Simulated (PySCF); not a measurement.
BiF3, charge +1, doublet, geometry from GFN2-xTB (such geometries of metal compounds can be far from the true shape) (a state made from the parent by changing its charge; the spin is typed, not shown lowest) (core potentials on Bi). Base run: DF-SVWN5/def2-TZVPD (PySCF).

Input for PySCF:
```python
from pyscf import gto, scf, dft
import numpy

mol = gto.M(
    atom='''
Bi    0.002903   -0.004092    0.277726
F    -1.347839   -1.005813   -0.854760
F    -0.221288    1.681109   -0.826949
F     1.542355   -0.637562   -0.879545
''',
    basis='def2-tzvpd',
    ecp={'Bi': 'def2-tzvpd'},
    charge=1,
    spin=1,
    verbose=4,
)
print('smallest overlap eigenvalue', numpy.linalg.eigvalsh(mol.intor('int1e_ovlp'))[0])

mf = dft.UKS(mol)
mf.xc = 'lda,vwn'
mf = mf.density_fit(auxbasis='def2-universal-jkfit')
mf.kernel()
mf.analyze()
```

Each row names what was changed in the base input. The threshold rows call `scf.addons.remove_linear_dep_(mf, threshold=t, lindep=t)`, with the trigger `lindep` set to the same value as the threshold.

```
change                               ΔE vs base (mEh)  basis functions  orbitals kept  SCF cycles        outcome
-----------------------------------  ----------------  ---------------  -------------  ----------  -------------
base                                            0.000              176            176          15      converged
remove_linear_dep_ threshold = 1e-8             0.000              176            176          15      converged
remove_linear_dep_ threshold = 1e-4             0.000              176            176          15      converged
remove_linear_dep_ threshold = 1e-3                 -              176              -          50  not converged
remove_linear_dep_ threshold = 1e-5             0.000              176            176          15      converged
remove_linear_dep_ threshold = 1e-2                 -              176              -          50  not converged
remove_linear_dep_ threshold = 1e-6             0.000              176            176          15      converged
cart = on                                      -5.614              204            204          16      converged
```

Open shells are given as the SCF converged; they aren't shown to be the lowest states, and a large step between rows can be another state.
